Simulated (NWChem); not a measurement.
|  | SMILES | formula | geometry optimised at |
|---|---|---|---|
| A | [F][Sn][F] | SnF2, singlet | PBE0/def2-SVP |
| B | Br[Se]I | SeIBr | PBE0/def2-SVP |
| C | [Sn]([Br])[F] | SnBrF, singlet | PBE0/def2-SVP |
| D | [Sn]([I])[F] | SnIF, singlet | PBE0/def2-SVP |

**Question.** Rank by vertical ionisation energy (ΔSCF), lowest first, as NWChem gives it at PBE/def2-SVP; def2 core potentials past Kr.

**Answer.** B (8.42 eV), D (9.41 eV), C (9.91 eV), A (10.79 eV)
